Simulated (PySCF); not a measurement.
Several orderings of computed values.

Species are written as SMILES; each is one conformer at its optimised geometry, gas phase, non-relativistic unless stated. Electronic properties by PySCF.

Dipoles, sizes and rotational constants follow the conformer. The torsions of the flexible species, by atom-mapped SMILES:
- `[CH3:1]/[CH:2]=[P:3]/[CH2:4][CH2:5][C:6]#[N:7]`: C2–P3–C4–C5 180°, P3–C4–C5–C6 180°
- `[CH3:1][CH2:2][Si@@H:3]([SiH3:4])[CH2:5][Cl:6]`: C1–C2–Si3–Si4 -177°, C2–Si3–C5–Cl6 -178°
- `[CH3:1][O:2][C@H:3]([F:4])[C:5]#[N:6]`: C1–O2–C3–F4 -68°
- `[CH2:1]=[CH:2][SiH:3]1[CH2:4][CH2:5]1`: C1–C2–Si3–C4 -26°
- `[CH3:1][C@H:2]([OH:3])[C:4]([F:5])([F:6])[F:7]`: C1–C2–C4–F5 -65°, H–O3–C2–C1 -177°
- `[O:1]=[CH:2][NH:3]/[CH:4]=[CH:5]\[F:6]`: O1–C2–N3–C4 0°, C2–N3–C4–C5 180°
- `[CH3:1][CH:2]([CH3:3])[Si@H:4]([SiH3:5])[Cl:6]`: C1–C2–Si4–Si5 57°
- `[O:1]=[CH:2][C:3](=[O:4])[C:5]([Cl:6])=[C:7]=[S:8]`: O1–C2–C3–O4 180°, C2–C3–C5–Cl6 180°
- `[O:1]=[C:2]([F:3])[c:4]1[cH:5][cH:6][s:7][cH:8]1`: O1–C2–C4–C5 0°
- `[N:1]#[C:2][CH2:3][O:4][CH2:5][F:6]`: C2–C3–O4–C5 -67°, C3–O4–C5–F6 -68°

The conformers of `C[Si@@H]1CC[SiH2]N1` aren't listed.

Question: Rank by HOMO energy, lowest first (CAM-B3LYP/def2-SVPD at GFN2-xTB geometries).
A. `C=C[SiH]1CC1`
B. `C/C=P/CCC#N`
C. `CC[Si@@H]([SiH3])CCl`
D. `CO[C@H](F)C#N`

Answer: D (-10.83 eV), C (-9.24 eV), B (-8.54 eV), A (-7.73 eV).

Question: Give the two extremes of that set in hartree.

Answer: `CO[C@H](F)C#N`: -0.398 Eh; `C=C[SiH]1CC1`: -0.284 Eh.

Question: Rank by lowest triplet excitation (Tamm–Dancoff), highest first (TDA CAM-B3LYP/def2-SVPD at GFN2-xTB geometries).
A. `O=CN/C=C\F`
B. `C/C=P/CCC#N`
C. `C=C[SiH]1CC1`
D. `C[C@H](O)C(F)(F)F`
E. `CC(C)[Si@H]([SiH3])Cl`

Answer: D (7.38 eV), E (5.78 eV), A (3.92 eV), C (3.77 eV), B (2.65 eV).

Question: Rank by lowest singlet excitation, highest first (TDDFT CAM-B3LYP/def2-SVPD at GFN2-xTB geometries).
A. `O=CC(=O)C(Cl)=C=S`
B. `O=C(F)C1=CSC=C1`
C. `C[Si@@H]1CC[SiH2]N1`
D. `O=CN/C=C\F`
E. `C([Si@H]([SiH3])CC)Cl`
F. `CO[C@H](F)C#N`
G. `N#CCOCF`

Answer: F (7.62 eV), G (7.41 eV), E (6.70 eV), C (6.29 eV), D (5.51 eV), B (5.29 eV), A (2.48 eV).

Question: Rank by dipole moment, highest first (CAM-B3LYP/def2-SVPD at GFN2-xTB geometries).
A. `CC[Si@@H]([SiH3])CCl`
B. `C[C@H](O)C(F)(F)F`
C. `O=CN/C=C\F`
D. `c1c(C(F)=O)csc1`
E. `C=C[SiH]1CC1`

Answer: D (3.85 D), A (2.49 D), C (2.17 D), B (1.70 D), E (0.65 D).

Question: Rank by static isotropic polarisability, lowest first (CAM-B3LYP/def2-SVPD at GFN2-xTB geometries).
A. `C(F)(=O)c1ccsc1`
B. `CO[C@H](F)C#N`
C. `C(=C(C(C=O)=O)Cl)=S`
D. `C=C[SiH]1CC1`
E. `CC([Si@@H](Cl)[SiH3])C`
F. `CC[Si@@H]([SiH3])CCl`
G. `C(=O)N/C=C\F`
H. `C[Si@@H]1CC[SiH2]N1`

Answer: B (46.1 au), G (52.4 au), D (74.6 au), A (77.6 au), H (90.9 au), C (97.1 au), E (104.9 au), F (107.0 au).

Question: Rank by electronic spatial extent ⟨r²⟩ about the centre of nuclear charge, lowest first (CAM-B3LYP/def2-SVPD at GFN2-xTB geometries).
A. `C[C@H](O)C(F)(F)F`
B. `O=CN/C=C\F`
C. `O=C(F)c1ccsc1`
D. `C/C=P/CCC#N`

Answer: A (671 bohr²), B (683 bohr²), C (1120 bohr²), D (1538 bohr²).

Question: Give the two extremes of that set in Å².

Answer: `C[C@H](O)C(F)(F)F`: 188 Å²; `C/C=P/CCC#N`: 431 Å².

Cost: 11 timed runs behind this (TDDFT CAM-B3LYP/def2-SVPD; inputs of 9 to 17 atoms) took 19 s to 2.1 min of wall time each (median 51 s), on one thread of Arm Neoverse N1 or Arm Neoverse V1 (where recorded). Some hosts were shared with other jobs, which can slow a run.
